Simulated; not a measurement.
Values are calculated unless marked as measured or tabulated.
Ionisation ladder of einsteinium, from Es XLV to Es LXVI. Each ion is in the ground configuration listed by NIST, and IE = E(next ion) - E(this ion). Level of theory: scalar-relativistic Kohn-Sham, r2SCAN, spin-polarised, spherical densities, finite nucleus; open shells are filled with parallel spins first (spin-orbit coupling, left out, can overturn this in heavy ions); meta-GGA in the generalised Kohn-Sham scheme; Fermi nuclear charge, rms radius 5.85 fm (estimated from 0.836 A^(1/3) + 0.57 fm) (a radial shooting solver on a logarithmic mesh with Libxc functionals).

| species | configuration | E (hartree) | IE, Delta-SCF (eV) | -e(HOMO) (eV) | HOMO | <r> HOMO (bohr) | IE, NIST (eV) | kind | error (eV) |
|---|---|---|---|---|---|---|---|---|---|
| Es XLV | [Kr] 4d10 4f9 | -32650.7484 | 2205.7 | 2168.7 | 4f down | 0.283 | 2130 | theory | +75.7 |
| Es XLVI | [Kr] 4d10 4f8 | -32569.6914 | 2282.1 | 2244.8 | 4f down | 0.281 | 2220 | theory | +62.1 |
| Es XLVII | [Kr] 4d10 4f7 | -32485.8251 | 2385.3 | 2346.8 | 4f up | 0.278 | 2300 | theory | +85.3 |
| Es XLVIII | [Kr] 4d10 4f6 | -32398.1665 | 2465.0 | 2426.0 | 4f up | 0.275 | 2410 | theory | +55.0 |
| Es XLIX | [Kr] 4d10 4f5 | -32307.5796 | 2545.5 | 2506.2 | 4f up | 0.273 | 2490 | theory | +55.5 |
| Es L | [Kr] 4d10 4f4 | -32214.0326 | 2626.9 | 2587.2 | 4f up | 0.271 | 2580 | theory | +46.9 |
| Es LI | [Kr] 4d10 4f3 | -32117.4945 | 2709.1 | 2669.1 | 4f up | 0.269 | 2680 | theory | +29.1 |
| Es LII | [Kr] 4d10 4f2 | -32017.9353 | 2792.1 | 2751.7 | 4f up | 0.267 | 2760 | theory | +32.1 |
| Es LIII | [Kr] 4d10 4f1 | -31915.3266 | 2875.8 | 2835.1 | 4f up | 0.265 | 2850 | theory | +25.8 |
| Es LIV | [Kr] 4d10 | -31809.6417 | 3333.2 | 3297.4 | 4d | 0.286 | 3294 | theory | +39.2 |
| Es LV | [Kr] 4d9 | -31687.1487 | 3410.7 | 3374.8 | 4d down | 0.285 | 3370 | theory | +40.7 |
| Es LVI | [Kr] 4d8 | -31561.8080 | 3488.3 | 3452.4 | 4d down | 0.283 | 3449 | theory | +39.3 |
| Es LVII | [Kr] 4d7 | -31433.6137 | 3566.1 | 3530.1 | 4d down | 0.282 | 3535 | theory | +31.1 |
| Es LVIII | [Kr] 4d6 | -31302.5620 | 3643.9 | 3607.9 | 4d down | 0.280 | 3616 | theory | +27.9 |
| Es LIX | [Kr] 4d5 | -31168.6501 | 3750.6 | 3713.2 | 4d up | 0.279 | 3694 | theory | +56.6 |
| Es LX | [Kr] 4d4 | -31030.8184 | 3831.2 | 3793.8 | 4d up | 0.277 | 3866 | theory | -34.8 |
| Es LXI | [Kr] 4d3 | -30890.0231 | 3912.0 | 3874.5 | 4d up | 0.276 | 3947 | theory | -35.0 |
| Es LXII | [Kr] 4d2 | -30746.2585 | 3992.9 | 3955.3 | 4d up | 0.275 | 4038 | theory | -45.1 |
| Es LXIII | [Kr] 4d1 | -30599.5212 | 4073.9 | 4036.2 | 4d up | 0.273 | 4120 | theory | -46.1 |
| Es LXIV | [Kr] | -30449.8083 | 4580.4 | 4544.4 | 4p | 0.275 | 4456 | theory | +124.4 |
| Es LXV | [Ar] 3d10 4s2 4p5 | -30281.4819 | 4659.1 | 4623.9 | 4p down | 0.274 | 4537 | theory | +122.1 |
| Es LXVI | [Ar] 3d10 4s2 4p4 | -30110.2624 | 4735.4 | 4701.5 | 4p down | 0.273 | 4620 | theory | +115.4 |

Reference values: NIST Atomic Spectra Database (exp. = measured, semi-emp. = semi-empirical, theory = theoretical value adopted there). The ionisation energy per charge of the ion left behind rises most, in proportion, at Es LIV ([Kr] 4d10), from 54.261 to 61.726 eV. Open shells are spherical and high-spin; term and fine-structure splittings are not resolved. Spin-orbit splitting is averaged out at the scalar-relativistic level.

Run times: 23 timed runs behind this took 0.2 to 0.26 s of wall time each (median 0.25 s), on one thread (processor not recorded).
